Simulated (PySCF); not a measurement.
## 29Si chemical shifts

PySCF 2.14.0 with density-fitted response routines calculation with geometry from GFN2-xTB and PBE0/pcSseg-1 with gauge-including orbitals; one computed conformer, non-relativistic Hamiltonian, one averaged value for each set of equivalent atoms, no solvent.

Shieldings were converted by a linear fit to measured shifts: 29Si (scatter 8.9 ppm rms, 25.8 ppm with the 6 outliers that the fit left out vs TMS, solution or neat liquid). A few per cent of atoms miss by over 2 rms, more outside the fitted compound classes.

**Question.** Give the 29Si shifts of `O=C(/C=C/O[SiH3])CC[SiH3]`, `F/C=C(/[SiH3])[SiH]1SCCS1`, `O=CC1(OC[SiH3])C[SiH2]C1`, `C/C(=C/F)[Si@H]1SC[SiH2]S1`, `F[C@H]1CC[SiH2]1`, `[SiH3]O[SiH]([SiH2][SiH3])[SiH2][SiH3]`, `C=C[C@H](F)[SiH3]`, `C=C[C@@](C=O)(C[SiH3])O[SiH3]`.

**Answer.** 
```
                                                         compound                                             environment  δ (ppm)
  [O:1]=[C:2](/[CH:3]=[CH:4]/[O:5][SiH3:6])[CH2:7][CH2:8][SiH3:9]                           Si6: silicon bonded to O, 3 H    -31.4
  [O:1]=[C:2](/[CH:3]=[CH:4]/[O:5][SiH3:6])[CH2:7][CH2:8][SiH3:9]                           Si9: silicon bonded to C, 3 H    -71.4
   [F:1]/[CH:2]=[C:3](/[SiH3:4])[SiH:5]1[S:6][CH2:7][CH2:8][S:9]1  Si5: silicon bonded to C, 2 S, H, in a 5-membered ring      1.6
   [F:1]/[CH:2]=[C:3](/[SiH3:4])[SiH:5]1[S:6][CH2:7][CH2:8][S:9]1                           Si4: silicon bonded to C, 3 H    -67.9
  [O:1]=[CH:2][C:3]1([O:4][CH2:5][SiH3:6])[CH2:7][SiH2:8][CH2:9]1   Si8: silicon bonded to 2 C, 2 H, in a 4-membered ring    -56.2
  [O:1]=[CH:2][C:3]1([O:4][CH2:5][SiH3:6])[CH2:7][SiH2:8][CH2:9]1                           Si6: silicon bonded to C, 3 H    -66.5
  [CH3:1]/[C:2](=[CH:3]/[F:4])[Si@H:5]1[S:6][CH2:7][SiH2:8][S:9]1  Si5: silicon bonded to C, 2 S, H, in a 5-membered ring      9.7
  [CH3:1]/[C:2](=[CH:3]/[F:4])[Si@H:5]1[S:6][CH2:7][SiH2:8][S:9]1  Si8: silicon bonded to C, S, 2 H, in a 5-membered ring    -15.9
                                                 F[C@H]1CC[SiH2]1        silicon bonded to 2 C, 2 H, in a 4-membered ring    -28.1
           [SiH3:1][O:2][SiH:3]([SiH2:4][SiH3:5])[SiH2:6][SiH3:7]                       Si3: silicon bonded to O, 2 Si, H     -9.5
           [SiH3:1][O:2][SiH:3]([SiH2:4][SiH3:5])[SiH2:6][SiH3:7]                           Si1: silicon bonded to O, 3 H    -43.2
           [SiH3:1][O:2][SiH:3]([SiH2:4][SiH3:5])[SiH2:6][SiH3:7]                   Si5/7: silicon bonded to Si, 3 H (×2)   -101.6
           [SiH3:1][O:2][SiH:3]([SiH2:4][SiH3:5])[SiH2:6][SiH3:7]                 Si4/6: silicon bonded to 2 Si, 2 H (×2)   -111.1
                                                C=C[C@H](F)[SiH3]                                silicon bonded to C, 3 H    -60.5
[CH2:1]=[CH:2][C@@:3]([CH:4]=[O:5])([CH2:6][SiH3:7])[O:8][SiH3:9]                           Si9: silicon bonded to O, 3 H    -41.7
[CH2:1]=[CH:2][C@@:3]([CH:4]=[O:5])([CH2:6][SiH3:7])[O:8][SiH3:9]                           Si7: silicon bonded to C, 3 H    -72.7
```

Run times: 8 timed runs behind this (PBE0/pcSseg-1 NMR shielding; inputs of 12 to 21 atoms) needed 6.1 s to 1.9 min of wall time each (median 66 s), on one thread of various AMD EPYC and Arm Neoverse processors. The hosts were shared, so the times are rough.
